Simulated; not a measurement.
Results of a calculation; reference values are marked as such.
Ionisation ladder of arsenic, from As XXIII to As XXXIII. Each ion is in the ground configuration listed by NIST, and IE = E(next ion) - E(this ion), with E = 0 for the bare nucleus. Level of theory: scalar-relativistic Kohn-Sham, BLYP, spin-polarised, spherical densities, finite nucleus; open shells are filled with parallel spins first; Fermi nuclear charge, rms radius 4.0968 fm (a radial shooting solver on a logarithmic mesh with Libxc functionals).

[
 {"species": "As XXIII", "configuration": "[Ne] 3s1", "IE, Delta-SCF (eV)": "960.54", "-e(HOMO) (eV)": "940.14", "HOMO": "3s up", "<r> HOMO (bohr)": "0.493", "IE, NIST (eV)": "956.79", "kind": "semi-emp.", "error (eV)": "+3.8"},
 {"species": "As XXIV", "configuration": "[Ne]", "IE, Delta-SCF (eV)": "2368.8", "-e(HOMO) (eV)": "2306.2", "HOMO": "2p", "<r> HOMO (bohr)": "0.173", "IE, NIST (eV)": "2357", "kind": "semi-emp.", "error (eV)": "+11.9"},
 {"species": "As XXV", "configuration": "[He] 2s2 2p5", "IE, Delta-SCF (eV)": "2495.3", "-e(HOMO) (eV)": "2432.4", "HOMO": "2p down", "<r> HOMO (bohr)": "0.171", "IE, NIST (eV)": "2486", "kind": "semi-emp.", "error (eV)": "+9.3"},
 {"species": "As XXVI", "configuration": "[He] 2s2 2p4", "IE, Delta-SCF (eV)": "2621.0", "-e(HOMO) (eV)": "2558.9", "HOMO": "2p down", "<r> HOMO (bohr)": "0.169", "IE, NIST (eV)": "2626", "kind": "semi-emp.", "error (eV)": "-5.0"},
 {"species": "As XXVII", "configuration": "[He] 2s2 2p3", "IE, Delta-SCF (eV)": "2794.2", "-e(HOMO) (eV)": "2726.9", "HOMO": "2p up", "<r> HOMO (bohr)": "0.166", "IE, NIST (eV)": "2766", "kind": "semi-emp.", "error (eV)": "+28.2"},
 {"species": "As XXVIII", "configuration": "[He] 2s2 2p2", "IE, Delta-SCF (eV)": "2929.7", "-e(HOMO) (eV)": "2862.4", "HOMO": "2p up", "<r> HOMO (bohr)": "0.163", "IE, NIST (eV)": "2938", "kind": "semi-emp.", "error (eV)": "-8.3"},
 {"species": "As XXIX", "configuration": "[He] 2s2 2p1", "IE, Delta-SCF (eV)": "3063.9", "-e(HOMO) (eV)": "2997.7", "HOMO": "2p up", "<r> HOMO (bohr)": "0.161", "IE, NIST (eV)": "3088", "kind": "semi-emp.", "error (eV)": "-24.2"},
 {"species": "As XXX", "configuration": "[He] 2s2", "IE, Delta-SCF (eV)": "3285.1", "-e(HOMO) (eV)": "3235.6", "HOMO": "2s", "<r> HOMO (bohr)": "0.187", "IE, NIST (eV)": "3287", "kind": "semi-emp.", "error (eV)": "-1.9"},
 {"species": "As XXXI", "configuration": "[He] 2s1", "IE, Delta-SCF (eV)": "3417.2", "-e(HOMO) (eV)": "3366.2", "HOMO": "2s up", "<r> HOMO (bohr)": "0.185", "IE, NIST (eV)": "3411.6", "kind": "theory", "error (eV)": "+5.5"},
 {"species": "As XXXII", "configuration": "[He]", "IE, Delta-SCF (eV)": "14466.9", "-e(HOMO) (eV)": "14260.2", "HOMO": "1s", "<r> HOMO (bohr)": "0.0451", "IE, NIST (eV)": "14447.7", "kind": "theory", "error (eV)": "+19.2"},
 {"species": "As XXXIII", "configuration": "1s1", "IE, Delta-SCF (eV)": "15035.7", "-e(HOMO) (eV)": "14825.1", "HOMO": "1s up", "<r> HOMO (bohr)": "0.0446", "IE, NIST (eV)": "15028.9", "kind": "theory", "error (eV)": "+6.8"}
]

Reference values: NIST Atomic Spectra Database (exp. = measured, semi-emp. = semi-empirical, theory = theoretical value adopted there). The ionisation energy per charge of the ion left behind rises most, in proportion, at As XXXII ([He]), from 110.23 to 452.09 eV. Against the entries that are not theoretical the mean signed error is +0.1 % and the largest +1.0 %. Open shells are spherical and high-spin; term and fine-structure splittings are not resolved.

Time and hardware: 11 timed runs behind this needed 0.03 to 0.09 s of wall time each (median 0.07 s), on one thread (processor not recorded).
